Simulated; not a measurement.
A set of 12 reactions (substitution), with CCSD(T)/CBS values in kJ/mol:

| reaction | ΔE |
| --- | --- |
| `C=[C]([AlH2])BO` + CH₃SH → `C=[C]([AlH2])SC` + `BO` | 39.6 |
| `CC1C=C1` + `CB(N)O` → `COB(C)N` + `C1=CC1` | 64.8 |
| `C=C[Si](N)(Cl)OC` + `[F][AlH][NH][SiH3]` → `C[N]([SiH3])[AlH][F]` + `C=C[Si](N)(O)Cl` | -4.8 |
| `F[SiH](F)C#C[SiH3]` + `[NH2][AlH2]` → `[AlH2][NH]C#C[SiH3]` + `F[SiH2]F` | 84.7 |
| `[CH3][SbH][CH2]O` + `OB[SiH3]` → `OCOB[SiH3]` + `[CH3][SbH2]` | 19.5 |
| `CCC(=O)S` + H₂Se → `O=C(S)[SeH]` + `CC` | 15.9 |
| `F/C=[C](/F)[GaH2]` + CH₃OH → `CO/C(F)=C/F` + `[GaH3]` | 53.4 |
| `CCCO` + `CCO` → `CCCOCC` + H₂O | -17.5 |
| `ClC(=[Se])CBr` + HCl → `ClC(Cl)=[Se]` + `CBr` | 41.1 |
| `C#C[Si](Cl)(Cl)C#C` + `[OH][SbH2]` → `C#C[O][SbH2]` + `C#C[SiH](Cl)Cl` | 113.9 |
| `C#C[SiH2]P` + CH₃OH → `C#COC` + `[SiH3]P` | 123.0 |
| `CC(O)O[SiH3]` + H₂S → `CC(O)S` + `O[SiH3]` | 2.7 |

Isolated molecules relaxed with PBE0-D4/def2-TZVP; ΔE leaves out vibrations. CBS: MP2 limit from def2 TZ/QZ plus the TZ coupled-cluster correction, frozen cores. This one scheme is used for every species. Double bonds are as drawn, so ΔE can hold a change between cis and trans. DFT in def2-TZVPP. B3LYP here is the variant with VWN-RPA as its local correlation; programs differ in this. def2 core potentials past Kr. For Br, Ga, Sb, Se outer-core shells are correlated without core-valence functions, which leaves a few kJ/mol of doubt a bond. Scalar relativity is left out up to krypton. Each species was taken in one conformer, which may not be the lowest.

Give the mean, mean absolute and largest difference (level minus CCSD(T)/CBS, kJ/mol) for: PBE-D4, PBE0-D4, B3LYP-D4, ωB97X-V, B2PLYP, PBE, r2SCAN, B3LYP, HF/def2-TZVPP, CCSD/def2-TZVPP, CCSD(T)/def2-TZVPP, HF/def2-QZVPP, SCS-MP2/def2-QZVPP, MP2/CBS(def2). (Estimate.)

The calculation gave: 
```csv
level,mean,mean absolute,largest
PBE-D4,-9.8,10.7,-23.9
PBE0-D4,-7.3,8.5,-20.6
B3LYP-D4,-6.8,9.1,-19.3
ωB97X-V,-5.7,9.1,-18.2
B2PLYP,-4.3,6.6,-12.1
PBE,-9.8,11.5,-26.2
r2SCAN,-6.9,8.8,-16.3
B3LYP,-6.9,11.0,-22.9
HF/def2-TZVPP,-2.7,14.1,-24.5
CCSD/def2-TZVPP,-0.6,5.1,-9.9
CCSD(T)/def2-TZVPP,-1.4,3.5,-8.2
HF/def2-QZVPP,-2.7,14.0,-23.7
SCS-MP2/def2-QZVPP,-0.3,1.4,-3.2
MP2/CBS(def2),0.7,4.7,8.5
```

The largest T1 diagnostic in the set is 0.015, for `C#C[O][SbH2]` (customary mark 0.02).

CCSD(T)/CBS is a level of theory with its own doubt, and the functionals carry their triple-zeta basis error, so these figures describe this set and don't rank the functionals.

Wall-clock times of runs on species here (2 to 18 atoms): PBE-D4/def2-TZVPP single point (47 runs), 0.2 to 7.5 s each on 2 to 4 threads, plus one NVIDIA H100 GPU for 3 of the runs; wB97X-V/def2-TZVPP single point (47 runs), 0.45 to 23 s each on 2 to 4 threads, plus one NVIDIA H100 GPU for 3 of the runs; PBE0-D4/def2-TZVP relaxation (47 runs), 0.6 to 78 s each on 2 to 4 threads, plus one NVIDIA H100 GPU for 5 of the runs; PBE0-D4/def2-TZVP vibrational analysis (37 runs), 0.8 s to 4.8 min each on 2 to 4 threads, plus one NVIDIA H100 GPU for one of the runs. They ran on various AMD EPYC, Arm Neoverse and Intel Xeon processors (where recorded). Some hosts and some GPUs were shared, so the times are rough. The program was a development build.
